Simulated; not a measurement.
`C=C[SiH2]NC` + H–F → `CN[SiH2]F` + `C=C` at 600 K and 1 bar (ligand exchange at the Si–C bond).

Isolated molecules relaxed with PBE0-D4/def2-TZVP; ΔE leaves out vibrations. CCSD(T)/CBS is the MP2 limit (def2-TZVPP, def2-QZVPP) plus CCSD(T) − MP2 in def2-TZVPP, frozen cores. This one scheme is used for every species. Each species was taken in one conformer, which may not be the lowest.

```csv
species,CCSD(T)/CBS energy (Eh),H − E (kJ/mol),S (J/(mol·K))
`C=C[SiH2]NC`,-463.34956,370.0,463.3
H–F,-100.39570,42.3,194.0
`CN[SiH2]F`,-485.32263,250.0,396.6
`C=C`,-78.48111,161.6,257.2
```

H − E and S are ideal-gas, rigid-rotor, harmonic terms from PBE0-D4/def2-TZVP, for one conformer and one mirror image of each species. 1 Eh = 2625.50 kJ/mol, R = 8.31446 J/(mol·K).

**Question.** By hand: ΔE, ΔH, ΔS and ΔG.

**Answer.** ΔE = (-485.32263) + (-78.48111) − (-463.34956) − (-100.39570) = -0.05848 Eh = -153.5 kJ/mol. Δ(H − E) = 250.0 + 161.6 − 370.0 − 42.3 = -0.7, so ΔH = -154.2 kJ/mol. ΔS = 396.6 + 257.2 − 463.3 − 194.0 = -3.5 J/(mol·K). ΔG = -154.2 − 600 × (-3.5)/1000 = -152.1 kJ/mol.

**Question.** By hand: the equilibrium constant, and the temperature at which ΔG would vanish if ΔH and ΔS stayed fixed.

**Answer.** log₁₀ K = −ΔG/(RT ln 10) = 13.2. ΔG = 0 at ΔH/ΔS = 44057 K, far beyond where these terms or the molecules hold.

The number of gas molecules stays the same, so ΔS is small and ΔH decides. A doubt of 5 kJ/mol in ΔE shifts log₁₀ K by 0.4 here. Other conformers and mirror images would add mixing entropy, several J/(mol·K) or more a flexible species. These are equilibria of isolated gas molecules and say nothing of rates. Largest T1 diagnostic: 0.011 (customary marks: 0.02 for closed shells, 0.045 for open ones).

Wall times of runs on species here (2 to 14 atoms): PBE0-D4/def2-TZVPP single point (4 runs), 0.15 to 3.2 s each; PBE0-D4/def2-TZVP vibrational analysis (4 runs), 1.2 s to 3.2 min each. They ran on 2 to 4 threads of AMD EPYC 7R13 or Intel Xeon 6975P-C (where recorded). Some hosts were shared, so the times are rough. The program was a development build.
